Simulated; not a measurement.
## Nudged elastic band run: CH6BFS

The input (input.yaml):

```yaml
crystal:
  periodic: [false, false, false]
  atoms:
    - { symbol: B, position_ang: [-0.219222, -0.353529, 0.080856] }
    - { symbol: H, position_ang: [-0.408201, -0.814667, 1.185311] }
    - { symbol: F, position_ang: [1.059961, -0.18164, -0.266106] }
    - { symbol: C, position_ang: [-1.358363, -0.117857, -0.962392] }
    - { symbol: H, position_ang: [-1.681901, -1.108549, -1.339417] }
    - { symbol: H, position_ang: [-2.247098, 0.33742, -0.496665] }
    - { symbol: H, position_ang: [-1.045246, 0.486174, -1.828487] }
    - { symbol: S, position_ang: [-0.063053, 2.565445, 1.473353] }
    - { symbol: H, position_ang: [1.189022, 2.369918, 1.000792] }
    - { symbol: H, position_ang: [0.202303, 1.882484, 2.610157] }
basis:
  gaussian: { orbitals: def2-SVP }
hamiltonian:
  xc: b3lyp
neb:
  order_check: false
  images: 5
  f_tol: 0.03
  max_iterations: 60
  final_atoms:
    - { symbol: B, position_ang: [0.02343343, 0.74705701, -0.61214479] }
    - { symbol: H, position_ang: [-0.54627707, -0.358385, 3.70242677] }
    - { symbol: F, position_ang: [1.19797683, 0.27244182, -1.03741483] }
    - { symbol: C, position_ang: [-1.30771293, 0.10316387, -1.12712847] }
    - { symbol: H, position_ang: [-1.32802497, -0.96660913, -0.85085495] }
    - { symbol: H, position_ang: [-2.2198509, 0.5789906, -0.73954191] }
    - { symbol: H, position_ang: [-1.33462598, 0.13662299, -2.23100923] }
    - { symbol: S, position_ang: [0.02132818, 2.13728108, 0.55821402] }
    - { symbol: H, position_ang: [1.36575292, 2.26689475, 0.65268791] }
    - { symbol: H, position_ang: [-0.44379753, 0.14774102, 3.14216749] }
  initial_path:
    images:
      - { positions_ang: [[-0.219222, -0.353529, 0.080856], [-0.408201, -0.814667, 1.185311], [1.059961, -0.18164, -0.266106], [-1.358363, -0.117857, -0.962392], [-1.681901, -1.108549, -1.339417], [-2.247098, 0.33742, -0.496665], [-1.045246, 0.486174, -1.828487], [-0.063053, 2.565445, 1.473353], [1.189022, 2.369918, 1.000792], [0.202303, 1.882484, 2.610157]] }
      - { positions_ang: [[-0.14181891, -0.23365567, 0.06121253], [-0.29126486, -0.54049872, 1.31031251], [1.10162439, -0.1141374, -0.37245924], [-1.35040111, -0.0831165, -0.92177282], [-1.75191366, -1.05616523, -1.10478903], [-2.15267795, 0.51098767, -0.51930912], [-1.05811904, 0.3370035, -1.85918123], [-0.0248835, 2.40496842, 1.21978492], [0.9740284, 2.29063667, 1.34125304], [0.12362826, 1.54917624, 2.30235044]] }
      - { positions_ang: [[-0.06441582, -0.11378233, 0.04156906], [-0.17432872, -0.26633044, 1.43531403], [1.14328778, -0.04663479, -0.47881248], [-1.34243923, -0.04837601, -0.88115365], [-1.82192633, -1.00378145, -0.87016106], [-2.0582579, 0.68455535, -0.54195324], [-1.07099208, 0.187833, -1.88987545], [0.01328599, 2.24449185, 0.96621685], [0.7590348, 2.21135535, 1.68171407], [0.04495352, 1.21586849, 1.99454388]] }
      - { positions_ang: [[0.01298726, 0.006091, 0.02192559], [-0.05739258, 0.00783784, 1.56031554], [1.18495117, 0.02086781, -0.58516572], [-1.33447734, -0.01363551, -0.84053447], [-1.89193899, -0.95139768, -0.63553309], [-1.96383786, 0.85812302, -0.56459735], [-1.08386512, 0.0386625, -1.92056968], [0.05145549, 2.08401527, 0.71264877], [0.54404119, 2.13207402, 2.02217511], [-0.03372122, 0.88256073, 1.68673731]] }
      - { positions_ang: [[0.01646932, 0.25307967, -0.1894312], [-0.22035408, -0.11423644, 2.27435262], [1.18929306, 0.10472581, -0.73591542], [-1.32555587, 0.02529761, -0.9360658], [-1.70396765, -0.95646816, -0.70730705], [-2.04917554, 0.76507888, -0.62291221], [-1.16745207, 0.07131599, -2.02404953], [0.04141305, 2.10177054, 0.66117052], [0.8179451, 2.17701426, 1.56567937], [-0.17041332, 0.63762083, 2.1718807]] }
      - { positions_ang: [[0.01995137, 0.50006834, -0.400788], [-0.38331557, -0.23631072, 2.9883897], [1.19363494, 0.18858381, -0.88666513], [-1.3166344, 0.06423074, -1.03159713], [-1.51599631, -0.96153864, -0.779081], [-2.13451322, 0.67203474, -0.68122706], [-1.25103902, 0.10396949, -2.12752938], [0.03137062, 2.11952581, 0.60969227], [1.09184901, 2.22195451, 1.10918364], [-0.30710542, 0.39268093, 2.6570241]] }
      - { positions_ang: [[0.02343343, 0.74705701, -0.61214479], [-0.54627707, -0.358385, 3.70242677], [1.19797683, 0.27244182, -1.03741483], [-1.30771293, 0.10316387, -1.12712847], [-1.32802497, -0.96660913, -0.85085495], [-2.2198509, 0.5789906, -0.73954191], [-1.33462598, 0.13662299, -2.23100923], [0.02132818, 2.13728108, 0.55821402], [1.36575292, 2.26689475, 0.65268791], [-0.44379753, 0.14774102, 3.14216749]] }
```

Command:

```bash
$ dft run input.yaml --threads 2 --pin off --max-ram 3072MiB --backend cpu --events-out ev --progress --plain --runs-dir out
```

Output, in part (warnings, iteration lines, the closing report on the highest movable image, with atoms numbered from 0):

```
NEB end point (image 0): max|allowed force component| = 1.575e-2 eV/Å (the criterion of neb.relax_end_points is 1.000e-2)
NEB end point (image 6): max|allowed force component| = 1.693e-2 eV/Å (the criterion of neb.relax_end_points is 1.000e-2)
NEB iter   1: max|band force component| = 2.151e1 eV/Å  barrier→ = 4.4559 eV  barrier← = 4.9416 eV  Δτ_max = 0.1974 Å  (180 SCF iters)
NEB iter   2: max|band force component| = 7.698e0 eV/Å  barrier→ = 2.1490 eV  barrier← = 2.6347 eV  Δτ_max = 0.2000 Å  (157 SCF iters)
NEB iter   3: max|band force component| = 3.674e0 eV/Å  barrier→ = 1.3921 eV  barrier← = 1.8778 eV  Δτ_max = 0.2000 Å  (150 SCF iters)
NEB iter   4: max|band force component| = 4.151e0 eV/Å  barrier→ = 1.6350 eV  barrier← = 2.1208 eV  Δτ_max = 0.1018 Å  (149 SCF iters)
NEB iter   5: max|band force component| = 2.249e0 eV/Å  barrier→ = 0.9683 eV  barrier← = 1.4540 eV  Δτ_max = 0.0999 Å  (141 SCF iters)
NEB iter   6: max|band force component| = 1.201e0 eV/Å  barrier→ = 0.6132 eV  barrier← = 1.0989 eV  Δτ_max = 0.1000 Å  (140 SCF iters)
NEB iter   7: max|band force component| = 8.356e-1 eV/Å  barrier→ = 0.4299 eV  barrier← = 0.9156 eV  Δτ_max = 0.1991 Å  (139 SCF iters)
NEB iter   8: max|band force component| = 5.037e-1 eV/Å  barrier→ = 0.4350 eV  barrier← = 0.9207 eV  Δτ_max = 0.1533 Å  (137 SCF iters)
NEB iter   9: max|band force component| = 8.455e-1 eV/Å  barrier→ = 0.4256 eV  barrier← = 0.9114 eV  CI = image 2  Δτ_max = 0.1962 Å  (142 SCF iters)
NEB iter  10: max|band force component| = 1.048e0 eV/Å  barrier→ = 0.6568 eV  barrier← = 1.1425 eV  CI = image 2  Δτ_max = 0.0997 Å  (138 SCF iters)
NEB iter  11: max|band force component| = 1.154e0 eV/Å  barrier→ = 0.8331 eV  barrier← = 1.3188 eV  CI = image 2  Δτ_max = 0.1992 Å  (142 SCF iters)
NEB iter  12: max|band force component| = 1.054e0 eV/Å  barrier→ = 1.1344 eV  barrier← = 1.6201 eV  CI = image 2  Δτ_max = 0.1993 Å  (147 SCF iters)
NEB iter  13: max|band force component| = 9.454e-1 eV/Å  barrier→ = 1.1459 eV  barrier← = 1.6316 eV  CI = image 2  Δτ_max = 0.1704 Å  (141 SCF iters)
NEB iter  14: max|band force component| = 1.138e0 eV/Å  barrier→ = 1.1173 eV  barrier← = 1.6030 eV  CI = image 2  Δτ_max = 0.0703 Å  (134 SCF iters)
NEB iter  15: max|band force component| = 3.336e-1 eV/Å  barrier→ = 1.0817 eV  barrier← = 1.5674 eV  CI = image 2  Δτ_max = 0.0429 Å  (136 SCF iters)
NEB iter  16: max|band force component| = 1.011e-1 eV/Å  barrier→ = 1.0673 eV  barrier← = 1.5530 eV  CI = image 2  Δτ_max = 0.0544 Å  (138 SCF iters)
NEB iter  17: max|band force component| = 1.655e-1 eV/Å  barrier→ = 1.0571 eV  barrier← = 1.5429 eV  CI = image 2  Δτ_max = 0.0273 Å  (136 SCF iters)
NEB iter  18: max|band force component| = 1.483e-1 eV/Å  barrier→ = 1.0524 eV  barrier← = 1.5381 eV  CI = image 2  Δτ_max = 0.0273 Å  (138 SCF iters)
NEB iter  19: max|band force component| = 1.695e-1 eV/Å  barrier→ = 1.0468 eV  barrier← = 1.5325 eV  CI = image 2  Δτ_max = 0.0546 Å  (140 SCF iters)
NEB iter  20: max|band force component| = 1.550e-1 eV/Å  barrier→ = 1.0351 eV  barrier← = 1.5208 eV  CI = image 2  Δτ_max = 0.0545 Å  (136 SCF iters)
NEB iter  21: max|band force component| = 2.782e-1 eV/Å  barrier→ = 1.0243 eV  barrier← = 1.5100 eV  CI = image 2  Δτ_max = 0.0273 Å  (137 SCF iters)
NEB iter  22: max|band force component| = 1.161e-1 eV/Å  barrier→ = 1.0193 eV  barrier← = 1.5050 eV  CI = image 2  Δτ_max = 0.0545 Å  (138 SCF iters)
NEB iter  23: max|band force component| = 8.909e-2 eV/Å  barrier→ = 1.0106 eV  barrier← = 1.4963 eV  CI = image 2  Δτ_max = 0.0545 Å  (136 SCF iters)
NEB iter  24: max|band force component| = 7.918e-2 eV/Å  barrier→ = 1.0039 eV  barrier← = 1.4897 eV  CI = image 2  Δτ_max = 0.0545 Å  (135 SCF iters)
NEB iter  25: max|band force component| = 6.404e-2 eV/Å  barrier→ = 0.9996 eV  barrier← = 1.4853 eV  CI = image 2  Δτ_max = 0.0546 Å  (135 SCF iters)
NEB iter  26: max|band force component| = 8.244e-2 eV/Å  barrier→ = 0.9979 eV  barrier← = 1.4836 eV  CI = image 2  Δτ_max = 0.0272 Å  (135 SCF iters)
NEB iter  27: max|band force component| = 1.743e-1 eV/Å  barrier→ = 0.9977 eV  barrier← = 1.4834 eV  CI = image 2  Δτ_max = 0.0136 Å  (116 SCF iters)
NEB iter  28: max|band force component| = 2.462e-2 eV/Å  barrier→ = 0.9976 eV  barrier← = 1.4834 eV  CI = image 2  Δτ_max = 0.0000 Å  (251 SCF iters)
Total energy: -15357.88222725 eV, -564.3917619051 hartree
Atom 0 at    -0.094464     0.242702     0.230442 Å, force    -0.009025     0.011977     0.008942 eV/Å
Atom 1 at    -0.417535    -0.263693     1.428360 Å, force     0.000192    -0.000929    -0.002530 eV/Å
Atom 2 at     1.161829    -0.165460    -0.070173 Å, force     0.007586    -0.003429    -0.004604 eV/Å
Atom 3 at    -1.304401     0.039207    -0.762841 Å, force     0.001256    -0.000653     0.000898 eV/Å
Atom 4 at    -1.436899    -1.033095    -0.985670 Å, force    -0.000775    -0.003264    -0.000288 eV/Å
Atom 5 at    -2.260493     0.419969    -0.369897 Å, force    -0.000989     0.000912     0.000503 eV/Å
Atom 6 at    -1.098956     0.556631    -1.714771 Å, force     0.001542     0.000707    -0.001616 eV/Å
Atom 7 at    -0.045076     2.266931     0.853901 Å, force    -0.000449    -0.009646    -0.000465 eV/Å
Atom 8 at     1.233553     2.214755     1.295901 Å, force     0.000500     0.000611     0.000442 eV/Å
Atom 9 at    -0.309357     0.787252     1.552151 Å, force     0.000162     0.003714    -0.001281 eV/Å
Dipole moment:    -0.109788     0.019899     0.234758 e Å
```

The run converged. A vibrational analysis at the climbing image gives one clearly imaginary mode, 922i cm⁻¹: a first-order saddle point. The orbitals stay closed-shell, which can raise the energy where a bond breaks towards radicals; this wasn't checked here.

Final band (atoms are numbered from 1 in the order of the input):

```tsv
image	path coordinate (Å)	energy (kJ/mol)	B1–H2 (Å)	S8–H10 (Å)	B1–S8 (Å)
0	0.00	0.0	1.21	1.35	3.24
1	1.11	9.0	1.21	1.35	2.96
2	2.22	96.3	1.34	1.66	2.12
3	3.23	-15.3	2.24	2.48	1.84
4	4.23	-43.1	3.06	3.10	1.82
5	5.24	-46.5	3.87	3.26	1.82
6	6.24	-46.9	4.49	3.29	1.82
```

Time of the run: 4.2 min on 2 threads of Arm Neoverse V1 (shared host), peak memory 0.18 GiB.
